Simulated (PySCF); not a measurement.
## Ionisation energy of Ac⁸²⁺ by level of theory

Ac⁸²⁺ [He] 2s2 2p3 [2p1/2^2 2p3/2^1, M_J = 3/2] → Ac⁸³⁺ [He] 2s2 2p2 [2p1/2^2, M_J = 0], as a difference of total energies. Calculation: PySCF 2.14, in an even-tempered Gaussian basis (16 s from 78 bohr⁻², ratio 2.4; 13 p from 100 bohr⁻², ratio 2.4; 5 d from 330 bohr⁻², ratio 2.6; 4 f from 500 bohr⁻², ratio 2.6); the two-component X2C-1e Hamiltonian. Correlated levels: nothing frozen; the 22 highest virtual spinors dropped. "Screened" scales the spin-orbit matrix elements by Boettger's factors to mimic the two-electron term; Breit and QED terms are absent.

| method | ionisation energy (eV) |
| --- | --- |
| GHF (spin-free) | 25773.7 |
| GMP2 (spin-free) | 25774.2 |
| GHF (screened spin-orbit) | 24781.6 |
| GMP2 (screened spin-orbit) | 24782.2 |

For this ion Breit and QED terms and the two-electron picture change, all absent here, outweigh the correlation shift from GHF to GMP2.

The spin-free rows relax to the high-spin LS determinant and lack the spin-orbit shift.

The labels give the starting determinants; with spin-orbit coupling the two ends relaxed to ⟨J²⟩ = 3.75, ⟨L²⟩ = 2.65, ⟨S²⟩ = 1.45 and ⟨J²⟩ = 0.00, ⟨L²⟩ = 1.33, ⟨S²⟩ = 1.33.

For comparison: 24760 ± 170 eV (theoretical estimate listed by NIST; NIST Atomic Spectra Database, ionization energies).
